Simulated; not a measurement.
Am+, configuration [Rn] 5f7 7s0.5 7p0.5 (fractional occupations, a model configuration). All-electron calculation, scalar-relativistic Kohn-Sham, LDA (Slater exchange, Perdew-Wang correlation), spin-polarised, spherical densities, finite nucleus; open shells are filled with parallel spins first (spin-orbit coupling, left out, can overturn this in heavy ions); Fermi nuclear charge, rms radius 5.9048 fm. Program: a radial shooting solver on a logarithmic mesh with Libxc functionals.

Unscreened Slater integrals over Kohn-Sham orbitals (eV). They are taken over the spin-up orbitals.

| integral | value |
|---|---|
| F0(7p,7p) | 5.0135 |
| F2(7p,7p) | 2.7688 |
| F0(7p,7s) | 5.6332 |
| G1(7p,7s) | 3.1108 |
| F0(7p,5f) | 6.4312 |
| F2(7p,5f) | 1.1003 |
| G2(7p,5f) | 0.30032 |
| G4(7p,5f) | 0.26562 |
| F0(7p,6p) | 6.3050 |
| F2(7p,6p) | 1.4461 |
| G0(7p,6p) | 0.25479 |
| G2(7p,6p) | 0.34957 |
| F0(7s,7s) | 6.7599 |
| F0(7s,5f) | 8.4827 |
| G3(7s,5f) | 0.58540 |
| F0(7s,6p) | 8.2536 |
| G1(7s,6p) | 0.86183 |
| F0(5f,5f) | 18.933 |
| F2(5f,5f) | 9.2040 |
| F4(5f,5f) | 5.9412 |
| F6(5f,5f) | 4.3374 |
| F0(5f,6p) | 15.692 |
| F2(5f,6p) | 7.0692 |
| G2(5f,6p) | 4.9580 |
| G4(5f,6p) | 3.5934 |
| F0(6p,6p) | 14.176 |
| F2(6p,6p) | 7.7208 |

Derived for the open shells (J is the average intra-shell exchange parameter used in DFT+U). 5f: F4/F2 = 0.646, F6/F2 = 0.471, J = (286 F2 + 195 F4 + 250 F6)/6435 = 0.7576 eV. 7p: J = F2/5 = 0.5538 eV.

Run time: the calculation behind this took 0.39 s (wall time) on one thread (processor not recorded).
